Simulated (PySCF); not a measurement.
How methods differ on the ionisation energy of Np

Np [Rn] 5f4 6d1 7s2 (high-spin determinant) → Np⁺ [Rn] 5f4 6d1 7s1 (high-spin determinant), as a difference of total energies. Computed with PySCF 2.14 in cc-pVDZ-X2C (9s8p6d4f1g, 100 functions), with scalar relativity by spin-free X2C-1e. Correlated levels: valence: [Xe] 4f14 5d10 frozen; valence and next inner shell: [Kr] 4d10 4f14 frozen. The calculations carry no spin-orbit coupling.

```
                                method  ionisation energy (eV)  plus first-order spin-orbit estimate  error of that sum (eV)
                                   UHF                   4.977                                 4.947                  -1.319
                                   LDA                   6.469                                 6.439                  +0.173
                                   PBE                   6.180                                 6.150                  -0.116
                                  PBE0                   6.043                                 6.013                  -0.253
                         MP2 (valence)                   6.025                                 5.996                  -0.270
                     SCS-MP2 (valence)                   6.076                                 6.046                  -0.220
    MP2 (valence and next inner shell)                   6.087                                 6.057                  -0.209
SCS-MP2 (valence and next inner shell)                   6.111                                 6.081                  -0.185
```

Reference: 6.266 eV (measured; NIST Atomic Spectra Database, ionization energies).

A first-order spin-orbit estimate (lowest level to lowest level, LS coupling) adds -0.030 eV.

Errors of the correlated levels include the incompleteness of this basis and the frozen core.

MP2 underrates the near-degeneracy of ns² with np² in the lower species.

One determinant can mix LS terms or lose the atom's symmetry, so its energy needn't be that of a pure term.
